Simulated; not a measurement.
Born–Oppenheimer molecular dynamics of H$_{7}$N$_{3}$Si (11 atoms, charge 0, multiplicity 1). It starts from a relaxed structure.

Computed with RKS PBE-D4/6-31G*.

* ensemble: NVT, Nosé–Hoover chain
* time step: 0.5 fs
* steps asked: 100
* set temperature: 100 K
* thermostat: time constant 50 fs, chain length 5
* seed: 894948

First frame:

```xyz
11
Properties=species:S:1:pos:R:3
Si -0.013 -0.016 -0.063
H 0.030 -0.248 1.426
N 1.673 0.180 -0.473
H 2.354 -0.397 0.021
H 1.935 0.283 -1.455
N -0.750 1.393 -0.762
H -1.764 1.478 -0.706
H -0.294 2.292 -0.614
N -1.036 -1.313 -0.628
H -0.954 -2.220 -0.168
H -1.176 -1.431 -1.633
```

Question: What does the run give?

Answer: The run went to its last step.

| Item | Value |
| --- | --- |
| steps done | 100 |
| time covered | 50 fs |
| mean temperature over the second half | 56 K |
| spread of the potential energy over the second half | 1.0 meV per atom |
| mean potential energy of the second half above the start | 6.1 meV per atom |

The conserved energy stayed within 0.056 meV per atom of its start (net change 0.041 meV per atom), so the integration is sound. The mean temperature of the second half is 44 % below the set value. A run of 0.05 ps of so small a system gives no equilibrium averages.

Question: What happens to the structure?

Answer: The same pairs are bonded in the first frame and the last. Pairs count as bonded within 1.25 times the sum of covalent radii (0.12 Å more for H–H). Another seed would give other details.

Question: How do temperature and energy run in time?

Answer: 
| time (fs) | T (K) | potential energy less start (eV) | conserved less start (meV/atom) |
| --- | --- | --- | --- |
| 0 | 100 | 0.000 | 0.00 |
| 1.5 | 85 | 0.017 | 0.03 |
| 3 | 72 | 0.033 | 0.04 |
| 4.5 | 72 | 0.033 | 0.01 |
| 6 | 54 | 0.054 | 0.03 |
| 7.5 | 38 | 0.074 | 0.05 |
| 9 | 42 | 0.068 | 0.01 |
| 10.5 | 32 | 0.080 | 0.03 |
| 12 | 24 | 0.090 | 0.05 |
| 13.5 | 40 | 0.072 | 0.02 |
| 15 | 45 | 0.065 | 0.02 |
| 16.5 | 40 | 0.073 | 0.05 |
| 18 | 54 | 0.057 | 0.01 |
| 19.5 | 54 | 0.056 | 0.02 |
| 21 | 43 | 0.071 | 0.05 |
| 22.5 | 48 | 0.066 | 0.02 |
| 24 | 45 | 0.069 | 0.01 |
| 25.5 | 27 | 0.091 | 0.05 |
| 27 | 32 | 0.086 | 0.03 |
| 28.5 | 38 | 0.080 | 0.02 |
| 30 | 34 | 0.086 | 0.05 |
| 31.5 | 46 | 0.072 | 0.03 |
| 33 | 59 | 0.058 | 0.01 |
| 34.5 | 54 | 0.066 | 0.05 |
| 36 | 62 | 0.059 | 0.03 |
| 37.5 | 71 | 0.049 | 0.01 |
| 39 | 62 | 0.062 | 0.04 |
| 40.5 | 61 | 0.065 | 0.04 |
| 42 | 68 | 0.059 | 0.02 |
| 43.5 | 61 | 0.068 | 0.04 |
| 45 | 64 | 0.067 | 0.04 |
| 46.5 | 76 | 0.055 | 0.02 |
| 48 | 72 | 0.062 | 0.04 |
| 49.5 | 71 | 0.065 | 0.05 |

Time of the run: 4.7 min on 1 thread of Arm Neoverse V1 (shared host), peak memory 0.11 GiB.
